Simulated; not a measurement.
Basis-set extrapolation for `NCc1ccccc1` (PBE0-D4/def2-TZVP geometry, frozen core). Multiplicity 1, RHF reference.

|  | def2-TZVPP | def2-QZVPP |
| --- | --- | --- |
| HF | -324.882957 | -324.897101 |
| MP2 correlation | -1.333074 | -1.418740 |
| CCSD(T) correlation | -1.437844 | not run |

Energies in hartree. Use E(X) = E(∞) + A·exp(−7.88·√X) for Hartree–Fock and E(X) = E(∞) + B·X^(−2.97) for correlation, with X = 3 and 4, and add CCSD(T) minus MP2 of the smaller set to the MP2 limit.

Question: What is the CCSD(T) energy at the basis-set limit?

Answer: HF limit: -324.897101 + (-0.014144) × 0.13774 = -324.89905. MP2 limit: -1.418740 + (-0.085666) × 0.74074 = -1.48220. Higher-order term: -1.437844 − (-1.333074) = -0.10477. Total: -326.48602 hartree, 103.7 kcal/mol below CCSD(T)/def2-TZVPP.

Wall times of runs on this molecule (17 atoms): PBE0-D4/def2-TZVPP single point, 4.2 s; PBE0-D4/def2-TZVP relaxation, 33 s. They ran on one NVIDIA H100 GPU, with 2 threads of AMD EPYC 7R13. The hosts and some GPUs were shared, and the program was a development build.
